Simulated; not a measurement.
Reactions of `NP(O)S`.

Gas-phase electronic energies from the program, PBE0-D4/def2-TZVP geometries. CBS: MP2 limit from def2 TZ/QZ plus the TZ coupled-cluster correction, frozen cores. This one scheme is used for every species, atoms too. Functionals use def2-TZVPP. Open shells (•) are unrestricted, without spin–orbit coupling. Spin–orbit coupling would lower the free atoms: a little for O, S. def2 core potentials past Kr. For In, Se outer-core shells are correlated without core-valence functions, so the limit isn't a true one: a few kJ/mol of doubt a bond, and 10 to 20 or more in all where bonds break to atoms. Scalar relativity is left out up to krypton. One conformer a species, not always the lowest.

| reaction | PBE0-D4 (eV) | CCSD(T)/CBS(def2) (eV) |
| --- | --- | --- |
| `NP(O)S` + H₂Se → `NP(S)[SeH]` + H₂O | 0.07 | 0.09 |
| `NP(O)S` + `CC[SiH2][SeH]` → `NP(S)[SeH]` + `CC[SiH2]O` | -0.08 | -0.10 |
| `NP(O)S` + H₂O → `NP(O)O` + H₂S | -0.18 | -0.23 |
| `NP(O)S` + H₂ → `OPS` + NH₃ | -0.07 | -0.06 |
| `NP(O)S` + `CCOC` → `OPS` + `CCOCN` | 0.56 | 0.60 |
| `NP(O)S` + `[F][In]([F])[SiH3]` → `OP([SiH3])S` + `[NH2][In]([F])[F]` | 0.60 | 0.54 |
| `NP(O)S` → 4 H• + N• + O• + P• + S• | 26.79 | 26.93 |
| `NP(O)S` + `[OH][Al]([Cl])[Cl]` → `NP(O)O` + `[SH][Al]([Cl])[Cl]` | -0.05 | -0.03 |
| `NP(O)S` + SiH₄ → `OP([SiH3])S` + NH₃ | -0.03 | 0.05 |

Largest T1 diagnostic: 0.016, for `[NH2][In]([F])[F]`.

Wall-clock times of runs on species here (2 to 14 atoms): PBE0-D4/def2-TZVPP single point (19 runs), 0.05 to 4.9 s each; PBE0-D4/def2-TZVP vibrational analysis (17 runs), 0.15 s to 5.2 min each. They ran on 2 to 4 threads of various AMD EPYC, Arm Neoverse and Intel Xeon processors (where recorded). Some hosts were shared with other jobs. The program was a development build.
